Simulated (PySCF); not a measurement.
B(F)(Me)2(NH3) (C₂H₉BFN), SMILES CB(C)F.N (of its parts, which are bonded in the computed structure), neutral, multiplicity 1. Atoms are numbered in the order given.

```xyz
14

B      0.0988    -0.1444     0.0000
F      1.4789     0.1535     0.0000
C     -0.4004    -0.8215     1.3736
H     -1.4981    -0.9342     1.4381
H      0.0230    -1.8371     1.4578
H     -0.0660    -0.2676     2.2709
C     -0.4004    -0.8215    -1.3736
H      0.0230    -1.8371    -1.4578
H     -1.4981    -0.9342    -1.4381
H     -0.0660    -0.2676    -2.2709
N     -0.5543     1.4269     0.0000
H     -1.5761     1.4226     0.0000
H     -0.2303     1.9324     0.8283
H     -0.2303     1.9324    -0.8283
```

Geometry: B3LYP-D3(BJ)/def2-SVP. The structure was generated by enumeration; whether it is a known compound was not checked.

Computed with B3LYP-D3(BJ)/def2-SVP run with PySCF.

No scaling factor is applied to the harmonic values.

```tsv
mode	ν (cm⁻¹)	IR (km/mol)	Raman (Å⁴/amu)	depolarisation	moving atoms (share of kinetic energy)
1	158	0.1	0.0	–	H 99 %
2	188	0.1	0.0	–	H 96 %
3	206	0.7	0.1	0.73	H 96 %
4	252	3.8	0.2	0.71	H 37 %, C 32 %, F 18 %, N 12 %
5	258	10.0	0.3	0.75	H 39 %, C 23 %, N 22 %, F 15 %
6	319	5.9	0.1	0.01	H 43 %, F 22 %, C 18 %, B 12 %
7	365	4.7	0.5	0.72	N 37 %, H 30 %, F 22 %, C 8 %
8	381	0.2	0.4	0.75	H 32 %, C 30 %, F 28 %, B 10 %
9	498	28.7	1.5	0.45	B 35 %, H 29 %, N 24 %, C 9 %
10	692	6.3	7.0	0.14	C 46 %, H 39 %
11	704	4.3	2.1	0.75	H 82 %, N 9 %, C 8 %
12	782	20.8	2.2	0.55	H 53 %, F 22 %, N 16 %
13	783	0.5	2.6	0.75	H 65 %, C 29 %
14	844	0.4	2.7	0.75	H 71 %, C 21 %
15	854	14.8	3.0	0.75	H 57 %, C 23 %, F 15 %
16	981	124.9	0.7	0.27	H 42 %, B 36 %, C 21 %
17	1140	114.9	3.3	0.75	B 60 %, H 32 %
18	1181	156.4	2.6	0.24	B 63 %, H 20 %, F 9 %
19	1261	173.6	6.3	0.24	H 83 %, N 17 %
20	1328	40.7	0.9	0.47	H 72 %, C 24 %
21	1328	86.4	0.7	0.75	H 63 %, C 28 %, B 9 %
22	1437	0.7	21.5	0.75	H 96 %
23	1450	0.0	10.9	0.75	H 96 %
24	1452	0.2	11.5	0.75	H 96 %
25	1461	0.2	20.6	0.75	H 95 %
26	1609	16.9	7.2	0.75	H 95 %
27	1619	25.3	6.2	0.74	H 95 %
28	2995	37.6	10.8	0.75	H 97 %
29	2999	4.6	261.6	0.01	H 97 %
30	3062	25.5	47.6	0.75	H 91 %, C 9 %
31	3065	75.6	105.4	0.75	H 91 %, C 9 %
32	3086	3.4	21.8	0.75	H 91 %, C 9 %
33	3090	49.7	151.3	0.65	H 91 %, C 9 %
34	3445	7.2	119.6	0.01	H 98 %
35	3562	28.9	66.9	0.75	H 92 %, N 8 %
36	3579	32.4	43.7	0.73	H 92 %, N 8 %
```
